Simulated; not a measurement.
Spin states of OsH4, started tetrahedral. Each multiplicity (1, 5) was relaxed separately, from its own PBE0/def2-TZVP with def2 ECPs geometry; that of the singlet:

```xyz
5

Os     0.0000     0.0000     0.0000
H     -0.0226     0.0133     1.5845
H      1.5015    -0.0027    -0.5070
H     -0.7409     1.2885    -0.5497
H     -0.7381    -1.2992    -0.5278
```

Charge 0. Energies are electronic, without zero-point terms. Runs at multiplicity 3 are not shown (unconverged, doubtful or too high), so this orders the listed states alone. The multiplicity alone is fixed; the spatial state is the one that the search reached.

### Question
Give the order of the spin states from CCSD(T)/def2-TZVP with def2 ECPs (unrestricted).

### Answer
Singlet < quintet. The singlet lies lowest; the quintet follows 42.3 kcal/mol above it.

```tsv
state	ΔE (kcal/mol)	<S²> of the reference	point group	bonding	Hessian
singlet	0.0	0.00	Td	same bonds, tetrahedral	minimum
quintet	42.3	6.05	Cs	same bonds, four-coordinate with largest angles of 143° and 139°	minimum
```

- singlet: distances Os1–H2 1.590 Å, Os1–H3 1.590 Å, Os1–H4 1.590 Å, Os1–H5 1.590 Å; angles at Os1 109, 109, 109, 109, 109, 109°.
- quintet: distances Os1–H2 1.645 Å, Os1–H3 1.678 Å, Os1–H4 1.669 Å, Os1–H5 1.669 Å; angles at Os1 70, 70, 109, 109, 139, 143°.

Frozen orbitals beyond the core potentials: 0. Spin–orbit coupling is left out, which matters for heavy atoms.
